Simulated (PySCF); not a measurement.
# Spin–spin couplings to the heavy atom in `C[SiH2][AsH2]`, CH7AsSi

Geometry:
```
atom   x (Å)   y (Å)   z (Å)
  C1  -1.491  -0.446  -0.097
 Si2  -0.023   0.730  -0.086
 As3   1.802  -0.332   0.998
  H4  -2.363   0.023  -0.578
  H5  -1.772  -0.723   0.930
  H6  -1.250  -1.368  -0.649
  H7   0.323   1.150  -1.480
  H8  -0.345   1.963   0.699
  H9   2.090  -1.208  -0.219
 H10   2.793   0.735   0.546
```

Method: indirect couplings at PBE0/pcJ-1 (dyall-v2z on As, pcJ-1 with s functions decontracted on Si), gas phase, finite nuclei, structure from PBE0-D3(BJ)/def2-SVP; PySCF 2.14 with density-fitted X2C routines.

Non-relativistic values:
```tsv
coupling	atoms	J (Hz)
1J(75As,29Si)	As3 – Si2	68.8
1J(75As,1H)	As3 – H9/H10	48.6
2J(75As,13C)	As3 – C1	11.1
2J(75As,1H)	As3 – H7/H8	10.2
3J(75As,1H)	As3 – H4/H5/H6	4.1
```

What do two-component X2C with spin–orbit coupling give?

## Answers


```tsv
coupling	atoms	with spin–orbit (Hz)
1J(75As,29Si)	As3 – Si2	91.4
1J(75As,1H)	As3 – H9/H10	17.6
2J(75As,13C)	As3 – C1	11.6
2J(75As,1H)	As3 – H7/H8	10.4
3J(75As,1H)	As3 – H4/H5/H6	3.8
```

The largest listed coupling, 1J(75As,29Si), ends at 1.33 times its non-relativistic value. Couplings to Si carry a basis uncertainty of about 7 % in this double-zeta set. Equivalent partners are averaged, as under fast rotation. In the static structure 2J(75As,1H) spreads over -8.0, 28.8 Hz. In the static structure 3J(75As,1H) spreads over 12.0, 0.8, -1.3 Hz. Couplings to strongly quadrupolar nuclei (75As) are seldom resolved in solution.

Of two timed runs behind this (inputs of 10 atoms), the shorter needed 18 s of wall time and the longer 25 s, on one thread of AMD EPYC 9R45. The hosts were shared with other jobs, which can slow a run.
